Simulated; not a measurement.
Values are calculated unless marked as measured or tabulated.
Effect of the nuclear size on the californium ion Cf93+, [He] 2s2 2p1. Level of theory: Dirac Kohn-Sham, BLYP, spin-unpolarised, spherical densities, finite nucleus; open shells are shared between the two j in proportion to 2j + 1; Fermi nuclear charge, rms radius 5.84 fm (a radial shooting solver on a logarithmic mesh with Libxc functionals). The rms radius is varied about that value; shifts are against it.

\begin{tabular}{lrrrrrrrr}
rms radius (fm) & total energy shift (eV) & density at nucleus (e/bohr^3) & 1s1/2 shift (meV) & 2s1/2 shift (meV) & 2p1/2 shift (meV) & 2p3/2 shift (meV) & 3s1/2 (empty) shift (meV) & 3p1/2 (empty) shift (meV) \\ \hline
5.2007 & -128 & 1.047e+07 & -52000 & -10000 & -1080 & 186 & -2920 & -408 \\
5.5805 & -52.9 & 9.996e+06 & -21500 & -4150 & -449 & 77.2 & -1210 & -169 \\
5.8435 & 0 & 9.696e+06 & 0.000 & 0.000 & 0.000 & 0.000 & 0.000 & 0.000 \\
6.0656 & 45.4 & 9.461e+06 & 18400 & 3560 & 386 & -66.1 & 1030 & 145 \\
7.2518 & 297 & 8.405e+06 & 121000 & 23300 & 2540 & -433 & 6770 & 953 \\
\end{tabular}

Slopes of the eigenvalues against <r^2> in GHz/fm^2, as finite differences over the two radii next to the reference (eigenvalue slopes, not the field-shift constants of lines): 1s1/2 1710000, 2s1/2 330000, 2p1/2 35700, 2p3/2 -6130, 3s1/2 (empty) 95900, 3p1/2 (empty) 13400.

Cost: 5 timed runs behind this needed 0.04 s of wall time each, on one thread (processor not recorded).
